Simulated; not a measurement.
Candidate structures and what became of them. C4H12Si, drawn as CCC[SiH2]C. Multiplicity 1 throughout.

Atoms are numbered as in this geometry, which each start damages in one way:

```xyz
17

C     -2.3037     1.0614    -0.2430
C     -1.1141     0.2633     0.2817
C     -0.1964    -0.1721    -0.8626
Si     1.2461    -1.1858    -0.2244
C      2.3364    -0.1390     0.8725
H     -2.9048     0.4430    -0.9433
H     -2.9507     1.3661     0.6064
H     -1.9534     1.9754    -0.7685
H     -1.4927    -0.6319     0.8218
H     -0.5483     0.8967     0.9987
H      0.2053     0.7190    -1.3905
H     -0.7633    -0.7947    -1.5871
H      2.0367    -1.6656    -1.3672
H      0.7424    -2.3386     0.5365
H      2.6756     0.7554     0.3106
H      3.2180    -0.7330     1.1894
H      1.7669     0.1803     1.7690
```
Charge 0, spin multiplicity 1.

Method: PBE0/def2-TZVP, restricted.

|  | start | first stationary point | final structure | point group | ΔE (kcal/mol) |
|---|---|---|---|---|---|
| A | positions of C3 and Si4 exchanged | minimum | CC[SiH2]CC | C1 | 2.9 |
| B | all coordinates scaled by 0.85 | minimum | same bonds | C1 | 0.0 |
| C | all coordinates scaled by 1.20 | minimum | same bonds | C1 | 0.0 |
| D | bond C1-H7 stretched by 1.4 A | minimum | same bonds | C1 | 0.0 |

ΔE is the electronic energy of the final structure above the lowest one found. Bonds are judged by distance (1.2 times the sum of covalent radii, 1.32 for bridging hydrogen, 1.5 where pieces are held stiffly; atoms across a flat four-ring of two O, N, S or halogen bridges, and doubly bridged s-block atoms, are not joined). An optimiser finds the nearest stationary point, so a lower structure may exist.
